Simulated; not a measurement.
Reaction (substitution at a C–C bond): `C/C(F)=C/C(F)F` + `N[Si](O)(O)F` → `CO[Si](N)(O)F` + `F/C=C/C(F)F`

Isolated molecules relaxed with PBE0-D4/def2-TZVP; ΔE leaves out vibrations. CBS: MP2 limit from def2 TZ/QZ plus the TZ coupled-cluster correction, frozen cores. Double bonds are as drawn, so ΔE can hold a change between cis and trans. Functionals use def2-TZVPP. Each species was taken in one conformer, which may not be the lowest.

```json
{"level": "PBE0-D4", "ΔE (kJ/mol)": "87.9"}
{"level": "CAM-B3LYP-D4", "ΔE (kJ/mol)": "81.9"}
```

**Question.** What does CCSD(T)/CBS give? (Estimate.)

**Answer.** The calculation gave: +88.1 kJ/mol. The listed levels differ from it by -0.2, -6.2 kJ/mol.

**Question.** What do rigid-rotor, harmonic-oscillator terms from PBE0-D4/def2-TZVP frequencies (298.15 K, 1 bar) make of the CCSD(T)/CBS value? (Estimate.)

**Answer.** Computed: ΔZPE = +1.3 kJ/mol, ΔH = +90.1 kJ/mol, ΔS = 12 J/(mol·K), ΔG = +86.7 kJ/mol. Modes under 50 cm⁻¹ make the entropy rough.

Largest T1 diagnostic among the species: 0.012.

At CCSD(T), def2-SVP lies −11.3 kJ/mol from the extrapolated value and def2-TZVPP −2.8 kJ/mol. Leaving LDA and LC-ωPBE aside and taking each functional with its dispersion term where it has one, the values, not all of them listed here, spread over 12.1 kJ/mol, from BLYP-D4 to PBE-QIDH. LDA lies +6.6 kJ/mol from PBE without D4.

CCSD(T)/CBS has its own doubt, a few kJ/mol and more with outer-core shells, so smaller differences from it don't rank the levels.

Wall times of runs on species here (9 to 12 atoms): BLYP-D4/def2-TZVPP single point (4 runs), 0.85 to 2.5 s each; CAM-B3LYP-D4/def2-TZVPP single point (4 runs), 1.4 to 4.2 s each; CCSD(T)/def2-SVP single point (4 runs), 1.7 to 19 s each; CCSD(T)/def2-TZVPP single point (4 runs), 25 s to 10 min each. They ran on 4 threads of various Arm Neoverse and Intel Xeon processors. The hosts were shared with other jobs. The program was a development build.
